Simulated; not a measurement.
Isomers of C2H8FNSi, relaxed with PBE0-D4/def2-TZVP; electronic energies, one conformer each and not always the lowest. Functionals use def2-TZVPP; CBS adds triple-zeta CCSD(T) − MP2 to the MP2 limit of def2-TZVPP and def2-QZVPP.

(1) Order them by energy at frozen-core CCSD(T)/CBS, lowest first. (An estimate is asked.)
A. `CN[SiH](C)F`
B. `C[Si](C)(N)F`
C. `CN([SiH3])CF`

(2) How do MP2/CBS(def2), B3LYP-D4, ωB97M-V, PBE-D4 place them (kcal/mol, against `C[Si](C)(N)F`)? (An estimate is asked.)

## Answers

(1) B (0.0 kcal/mol), A (21.9 kcal/mol), C (90.2 kcal/mol).

(2) Computed: 
```json
{"isomer": "`CN[SiH](C)F`", "MP2/CBS(def2)": "22.7", "B3LYP-D4": "20.9", "ωB97M-V": "22.1", "PBE-D4": "21.2"}
{"isomer": "`CN([SiH3])CF`", "MP2/CBS(def2)": "93.6", "B3LYP-D4": "86.3", "ωB97M-V": "89.0", "PBE-D4": "84.5"}
```

B3LYP here is the variant with VWN-RPA as its local correlation; programs differ in this.

Wall times of runs on species here (13 atoms): PBE-D4/def2-TZVPP single point (3 runs), 2.4 to 3.2 s each; CCSD(T)/def2-TZVPP single point (3 runs), 2.1 to 5.2 min each. They ran on 4 threads of Arm Neoverse V1 or Intel Xeon at 2.8 GHz. The hosts were shared, and the program was a development build.
